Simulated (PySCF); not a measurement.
Precursor series Zr Cl-OCH3. Isolated molecules, 0 K electronic values unless said otherwise. One relaxed conformer stands for each flexible species; it need not be the lowest.

The charge on the central atom (Mulliken) from two functionals at the same geometries (r2SCAN-D4/def2-SVP), both in PySCF: PBE-D3(BJ)/def2-TZVP and TPSSh-D3(BJ)/def2-TZVP. 

```
species                                        TPSSh-D3(BJ)/def2-TZVP (e)
---------------------------------------------  --------------------------
0 of 4 Cl replaced by OCH3                                           1.38
1 of 4 Cl replaced by OCH3 ([Zr(Cl)3(OCH3)])                         1.49
2 of 4 Cl replaced by OCH3 ([Zr(Cl)2(OCH3)2])                        1.58
4 of 4 Cl replaced by OCH3                                           1.76
```

Q: What does PBE-D3(BJ)/def2-TZVP give for each?

A: 
- 0 of 4 Cl replaced by OCH3: 1.20
- 1 of 4 Cl replaced by OCH3 ([Zr(Cl)3(OCH3)]): 1.29
- 2 of 4 Cl replaced by OCH3 ([Zr(Cl)2(OCH3)2]): 1.37
- 4 of 4 Cl replaced by OCH3: 1.50
Over these rows, drawn at random from the members with no instability flagged (it was tested for open shells, ions and some series alone), PBE minus TPSSh-D3(BJ): mean -0.21 e, from -0.26 e to -0.18 e.
